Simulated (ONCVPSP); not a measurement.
Ta (Z = 73): ONCV pseudisation with PBE, scalar-relativistic reference atom.

Input for ONCVPSP 4.0.1:

```
# ATOM AND REFERENCE CONFIGURATION
# atsym  z   nc   nv     iexc    psfile
  Ta 73.00   11    3        4      upf
#
#   n    l    f
    1    0    2.00
    2    0    2.00
    2    1    6.00
    3    0    2.00
    3    1    6.00
    3    2   10.00
    4    0    2.00
    4    1    6.00
    4    2   10.00
    5    0    2.00
    5    1    6.00
    4    3   13.50
    5    2    3.50
    6    0    2.00
#
# PSEUDOPOTENTIAL AND OPTIMIZATION
# lmax
    3
#
#   l,   rc,      ep,       ncon, nbas, qcut
    0    2.30    0.00    4    6    2.40
    1    1.80    0.29    3    8    4.00
    2    1.80    0.00    4    7    4.50
    3    0.85    0.00    4    8   19.70
#
# LOCAL POTENTIAL
# lloc, lpopt,  rc(5),   dvloc0
    4    5    0.60    0.00
#
# VANDERBILT-KLEINMAN-BYLANDER PROJECTORs
# l, nproj, debl
    0    2    1.00
    1    2    0.40
    2    2    2.90
    3    1    3.60
#
# MODEL CORE CHARGE
# icmod, fcfact, rcfact
    2    0.45    0.75
#
# LOG DERIVATIVE ANALYSIS
# epsh1, epsh2, depsh
   -3.00    5.00    0.02
#
# OUTPUT GRID
# rlmax, drl
    6.00    0.01
#
# TEST CONFIGURATIONS
# ncnf
    4
# nvcnf
#   n    l    f
    3
    4    3   14.00
    5    2    3.00
    6    0    2.00
#
    3
    4    3   14.00
    5    2    3.00
    6    0    1.00
#
    3
    4    3   14.00
    5    2    3.00
    6    0    0.00
#
    3
    4    3   14.00
    5    2    3.00
    6    0    1.50
#
```

Command:

```bash
oncvpsp.x < Ta.dat > Ta.out
```

The program printed (shortened: citation, most of the input echo, consistency checks and plot data are left out):

```
ONCVPSP  (Optimized Norm-Conservinng Vanderbilt PSeudopotential)
scalar-relativistic version 4.0.1

test_data: must have ncon+3 <= nbas <= ncon+5, l=   0
 for nproj=2
ERROR: test_data found   1 ERROR; stopping
```

The run stopped because the input breaks a rule of the program on the basis size: nbas must lie between ncon + 3 and ncon + 5.

The run took about 0.01 s on one core of a shared server CPU.
